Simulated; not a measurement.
All-electron atom: F+ in [He] 2s2 2p4.

All-electron calculation, scalar-relativistic Kohn-Sham, r2SCAN, spin-polarised, spherical densities, finite nucleus; open shells are filled with parallel spins first; meta-GGA in the generalised Kohn-Sham scheme; Fermi nuclear charge, rms radius 2.8976 fm. Program: a radial shooting solver on a logarithmic mesh with Libxc functionals.

Energy parts (hartree):
total: -99.14502
kinetic: 99.10343
electron-nucleus: -232.39531
Hartree: 43.99242
exchange-correlation: -9.84556

Orbitals (lengths in bohr, moments of r in powers of bohr; <r^-3> diverges for s and p1/2):
orbital  occ.  eigenvalue (hartree)  <r^-3>  <1/r>     <r^4>
1s up       1             -25.39891       -  8.627  0.004643
1s down     1             -25.31960       -  8.648  0.004545
2s up       1              -1.88117       -  1.537     2.220
2s down     1              -1.69519       -  1.487     2.547
2p up       3              -1.13709   9.310  1.396     3.163
2p down     1              -0.94013   8.499  1.334     4.272

The highest occupied level is 2p down at -25.582 eV. The spin density at the nucleus is 0.065 e/bohr^3 (1s -0.967, 2s 1.032). Summed over all electrons, <r^2> = 7.172 bohr^2, which gives a Langevin (diamagnetic) susceptibility term of -5.68 x 10^-6 cm^3/mol. The electron density at the nucleus is 466.6 e/bohr^3 (large components only). The density falls to 0.001 e/bohr^3 at r = 2.72 bohr.

Timing: the calculation behind this took 0.11 s on one thread (processor not recorded).
